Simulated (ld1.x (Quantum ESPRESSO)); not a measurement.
# Building the RRKJ potential for terbium (Tb) (PBE, scalar-relativistic).

ld1.x (Quantum ESPRESSO) 7.5 input, shortened:

```
&input
   title='Tb', zed=65., rel=1, dft='PBE', iswitch=3,
   config='[Xe] 4f9 5d0 6s2 6p0'
 /
 &inputp
   pseudotype=2, tm=.false., lloc=2,
   nlcc=.true., rcore=0.40
 /
4
5S  1  0   2.00   0.00  2.86  2.86  0.0
5P  2  1   6.00   0.00  2.14  2.14  0.0
4F  4  3   9.00   0.00  1.10  1.10  0.0
5D  3  2   0.00   0.00  3.72  3.72  0.0
 &test
   configts(1)='4f9 5s2 5p6 5d0 6s2 6p0'
 /
```

Occupied shells without a wave of their own: 6s. They enter only through the test configuration that unscreens the potential, and ld1.x also counts them in the model core charge.

All-electron outer shells of the reference configuration (PBE, scalar-relativistic, ld1.x):

| shell | level (eV) | outermost node (bohr) | outermost maximum (bohr) |
| --- | --- | --- | --- |
| 4p | -280.37 | 0.28 | 0.53 |
| 4d | -146.92 | 0.26 | 0.55 |
| 5s | -47.48 | 0.64 | 1.18 |
| 5p | -24.83 | 0.69 | 1.35 |
| 6s | -3.70 | 1.60 | 3.54 |
| 4f | -3.03 | – | 0.56 |
| 5d | -1.30 | 0.78 | 2.12 |
| 6p | -1.17 | 1.96 | 4.83 |

**Question.** Does the generator finish with these settings?

**Answer.** Yes, a potential is produced.

**Question.** Does the potential have ghost states?

**Answer.** No extra level below or beside the all-electron valence levels (s, p, f, d tested).

No test is counted, since the test run did not reproduce the reference configuration.

ld1.x takes every shell without a wave as core, so the model core holds the 6s electrons as well and exchange and correlation see them twice. This cancels in the reference configuration, but the file is broken for other ones, and its errors say nothing about a proper core correction.

The run behind this took 2.7 s on one thread (processor not recorded).
